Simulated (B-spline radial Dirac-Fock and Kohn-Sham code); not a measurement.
Electron momentum distribution of Th¹²⁺: Compton profiles

System: the Th¹²⁺ ion in the configuration [Xe] 4f14 5d10.

Input file task.json (cfg lists n, l and occupation; rrms is the nuclear radius in fm):

```json
{"items": [{
  "Z": 90,
  "q": 12,
  "cfg": [[1, 0, 2], [2, 0, 2], [2, 1, 6], [3, 0, 2], [3, 1, 6], [3, 2, 10], [4, 0, 2], [4, 1, 6], [4, 2, 10], [4, 3, 14], [5, 0, 2], [5, 1, 6], [5, 2, 10]],
  "A": 232,
  "rrms": 5.7848,
  "do": ["scatter"],
  "s": [0.0, 0.05, 0.1, 0.15, 0.2, 0.25, 0.3, 0.35, 0.4, 0.45, 0.5, 0.6, 0.7, 0.8, 0.9, 1.0, 1.1, 1.2, 1.4, 1.6, 1.8, 2.0, 2.5, 3.0, 3.5, 4.0, 5.0, 6.0],
  "pz": [0, 0.1, 0.2, 0.3, 0.4, 0.5, 0.6, 0.8, 1.0, 1.2, 1.4, 1.6, 1.8, 2.0, 2.5, 3.0, 4.0, 5.0, 7.0, 10.0, 15.0, 20.0, 30.0, 40.0, 60.0, 100.0],
  "hv_scatter": [2000, 5000, 10000, 20000, 30000, 100000, 500000, 1000000]
}]}
```

Command: `python xray_run.py task.json out`

These are calculated numbers from a radial B-spline solver; the model is the impulse approximation on configuration-average Dirac-Fock orbitals. pz is in atomic units of momentum; subshell profiles are per electron, for a selection of subshells; open shells are spread over both j values by their weights.

| pz | J total | J 2p1/2 | J 3p1/2 | J 5d3/2 | J 5d5/2 |
| --- | --- | --- | --- | --- | --- |
| 0 | 5.800 | 0.0133 | 0.0352 | 0.145 | 0.149 |
| 0.3 | 5.783 | 0.0133 | 0.0352 | 0.145 | 0.149 |
| 0.4 | 5.769 | 0.0133 | 0.0352 | 0.145 | 0.149 |
| 0.5 | 5.752 | 0.0133 | 0.0352 | 0.145 | 0.149 |
| 0.6 | 5.730 | 0.0133 | 0.0352 | 0.145 | 0.149 |
| 0.8 | 5.672 | 0.0133 | 0.0352 | 0.145 | 0.149 |
| 1 | 5.594 | 0.0133 | 0.0352 | 0.144 | 0.148 |
| 1.2 | 5.492 | 0.0133 | 0.0352 | 0.143 | 0.147 |
| 1.4 | 5.364 | 0.0133 | 0.0351 | 0.141 | 0.145 |
| 1.6 | 5.210 | 0.0133 | 0.0351 | 0.138 | 0.141 |
| 1.8 | 5.030 | 0.0133 | 0.0351 | 0.133 | 0.135 |
| 2 | 4.828 | 0.0133 | 0.0351 | 0.127 | 0.128 |
| 2.5 | 4.263 | 0.0133 | 0.0351 | 0.104 | 0.103 |
| 3 | 3.700 | 0.0133 | 0.0350 | 0.0765 | 0.0741 |
| 4 | 2.860 | 0.0133 | 0.0346 | 0.0309 | 0.0283 |
| 5 | 2.388 | 0.0132 | 0.0338 | 0.0109 | 0.00989 |
| 7 | 1.763 | 0.0132 | 0.0311 | 0.00600 | 0.00614 |
| 10 | 1.052 | 0.0130 | 0.0240 | 0.00340 | 0.00314 |
| 15 | 0.5180 | 0.0124 | 0.0110 | 0.000497 | 0.000473 |
| 20 | 0.2964 | 0.0112 | 0.00374 | 0.000397 | 0.000405 |
| 30 | 0.1188 | 0.00782 | 0.00129 | 0.000177 | 0.000161 |
| 40 | 0.05682 | 0.00475 | 0.00117 | 4.84e-05 | 4.04e-05 |
| 60 | 0.01859 | 0.00152 | 0.000471 | 4.02e-06 | 2.91e-06 |
| 100 | 0.004326 | 0.000196 | 5.94e-05 | < 1e-6 | < 1e-6 |

J(0) = 5.800. The 5d5/2 subshell gives the largest part, 15 %.

Mean momentum ⟨p⟩ by subshell (a.u.): 1s1/2 107, 2s1/2 38.0, 2p1/2 49.4, 2p3/2 40.3, 3s1/2 18.9, 3p1/2 22.5, 3p3/2 19.8, 3d3/2 23.8, 3d5/2 22.9, 4s1/2 10.1, 4p1/2 11.3, 4p3/2 10.2, 4d3/2 11.4, 4d5/2 11.1, 4f5/2 12.0, 4f7/2 11.9, 5s1/2 4.93, 5p1/2 5.32, 5p3/2 4.85, 5d3/2 4.99, 5d5/2 4.84.
